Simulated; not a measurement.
Trend from Rf4+ to Hs4+: ionisation energy by Delta-SCF between NIST ground configurations, and size. Method: Dirac Kohn-Sham, PBE, spin-unpolarised, spherical densities, finite nucleus; open shells are shared between the two j in proportion to 2j + 1; Fermi nuclear charge, rms radius of each element as measured or else 0.836 A^(1/3) + 0.57 fm; computed with a radial shooting solver on a logarithmic mesh with Libxc functionals.

species  configuration  IE (eV)  NIST (eV)       kind   -e(HOMO) (eV)  outermost  <r> outermost (bohr)  r at 0.001 e/bohr^3 (bohr)
Rf4+         [Rn] 5f14   65.152         64     theory  54.432 (5f7/2)      6p3/2                  1.49                        3.07
Db4+     [Rn] 5f14 6d1   43.693         43     theory  37.256 (6d5/2)      6d5/2                  2.00                        3.28
Sg4+     [Rn] 5f14 6d2   45.912       47.2  semi-emp.  39.231 (6d5/2)      6d5/2                  1.93                        3.38
Bh4+     [Rn] 5f14 6d3   48.110       49.0  semi-emp.  41.178 (6d5/2)      6d5/2                  1.86                        3.42
Hs4+     [Rn] 5f14 6d4   50.286       51.2  semi-emp.  43.095 (6d5/2)      6d5/2                  1.80                        3.43

Reference values: NIST Atomic Spectra Database (exp. = measured, semi-emp. = semi-empirical, theory = theoretical value adopted there). Spin polarisation and multiplet splitting are left out, so open shells lie too high by an amount that depends on their filling. Sharing an open shell by 2j + 1 raises it above the true ground level by a part of the spin-orbit splitting, which enters the differences from NIST.

Beside tabulated values, note that spin-unpolarised runs miss the spin-polarisation part of the exchange energy of open shells.

Cost: 10 timed runs behind this needed 0.25 to 0.29 s of wall time each (median 0.27 s), on one thread (processor not recorded).
